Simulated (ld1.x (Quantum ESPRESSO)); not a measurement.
## PBE TM dataset for tungsten, fully relativistic all-electron reference.

ld1.x (Quantum ESPRESSO) 7.5 input, shortened:

```
&input
   title='W', zed=74., rel=2, dft='PBE', iswitch=3,
   config='[Xe] 4f14 5d4.5 6s1.5 6p0', rel_dist='average'
 /
 &inputp
   pseudotype=2, tm=.true., lloc=2,
   nlcc=.true.
 /
4
6S  1  0   1.50   0.00  2.65  2.65  0.0
6P  2  1   0.00   0.00  2.80  2.80  0.0
4F  4  3  14.00   0.00  1.00  1.00  0.0
5D  3  2   4.50   0.00  2.30  2.30  0.0
 &test
   configts(1)='4f14 5d4.5 6s1.5 6p0'
 /
```

Open shells are filled in proportion to 2j + 1 (rel_dist='average').

All-electron outer shells of the reference configuration (PBE, scalar-relativistic, ld1.x):

| shell | level (eV) | outermost node (bohr) | outermost maximum (bohr) |
| --- | --- | --- | --- |
| 5s | -78.06 | 0.53 | 0.96 |
| 5p | -42.26 | 0.57 | 1.09 |
| 4f | -32.17 | – | 0.43 |
| 6s | -5.41 | 1.28 | 2.67 |
| 5d | -3.86 | 0.63 | 1.50 |
| 6p | -1.24 | 1.54 | 3.84 |

(1) Is a potential produced?

Answers

(1) No. ld1.x (Quantum ESPRESSO) 7.5 stopped with "run_pseudo: Errors in PS-KS equation": the pseudo-atom solver did not find the valence states with the expected number of nodes, which is the usual sign of a ghost state. Before that it printed "Warning: n=4, l=3 expected 0 nodes, found 1".

Time and hardware: the run behind this lasted 0.7 s of wall time on one thread (processor not recorded).
